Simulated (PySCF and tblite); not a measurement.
Computed ¹H and ¹³C shifts (ppm) of 4 molecules with 6 carbons each, averaged over conformers at 298.15 K: GIAO PBE0/pcSseg-1 on PBE0-D3(BJ)/def2-SVP geometries, unscaled, against TMS (¹H), TMS (¹³C) at the same level; H on other atoms than carbon is left out (PySCF, tblite).

P. ¹H: 7.27 (2H), 7.12 (2H), 7.08 (1H) ¹³C: 142.7 (1C), 134.6 (2C), 131.1 (2C), 128.8 (1C)
Q. ¹H: 2.30 (4H), 1.87 (2H) ¹³C: 85.4 (2C), 75.8 (2C), 21.0 (2C)
R. ¹H: 6.14 (1H), 5.39 (1H), 5.34 (1H), 2.18 (2H), 2.15 (2H), 1.84 (1H) ¹³C: 146.4 (1C), 123.3 (1C), 86.6 (1C), 75.1 (1C), 37.0 (1C), 20.3 (1C)
S. ¹H: 7.17 (1H), 7.16 (1H), 7.12 (1H), 6.88 (1H) ¹³C: 156.8 (1C), 150.6 (1C), 130.5 (1C), 123.9 (1C), 121.0 (1C), 120.0 (1C)

The molecules:
1. C₆H₅FO, SMILES Oc1ccccc1F
2. C6H6, SMILES C#CCCC#C
3. C₆H₆S, SMILES Sc1ccccc1
4. C₆H₈, SMILES C#CCCC=C

(1) Which spectrum belongs to which molecule?

Unscaled shifts at such levels can be off by 15 ppm or more for ¹³C and 0.8 ppm for ¹H.

For scale, the study of Oc1ccccc1F took 60 s on 1 thread of Arm Neoverse V2, shared host (rough), launched as `OMP_NUM_THREADS=1 python ens_run.py task.json out`.

## Answers

(1) P is 3; Q is 2; R is 4; S is 1.

Assigned:
1. [OH:1][c:2]1[cH:3][cH:4][cH:5][cH:6][c:7]1[F:8]: ¹³C: 156.8 (C7), 150.6 (C2), 130.5 (C4), 123.9 (C5), 121.0 (C3), 120.0 (C6) ppm.
2. [CH:1]#[C:2][CH2:3][CH2:4][C:5]#[CH:6]: ¹³C: 85.4 (C2/C5), 75.8 (C1/C6), 21.0 (C3/C4) ppm.
3. [SH:1][c:2]1[cH:3][cH:4][cH:5][cH:6][cH:7]1: ¹³C: 142.7 (C2), 134.6 (C4/C6), 131.1 (C3/C7), 128.8 (C5) ppm.
4. [CH:1]#[C:2][CH2:3][CH2:4][CH:5]=[CH2:6]: ¹³C: 146.4 (C5), 123.3 (C6), 86.6 (C2), 75.1 (C1), 37.0 (C4), 20.3 (C3) ppm.
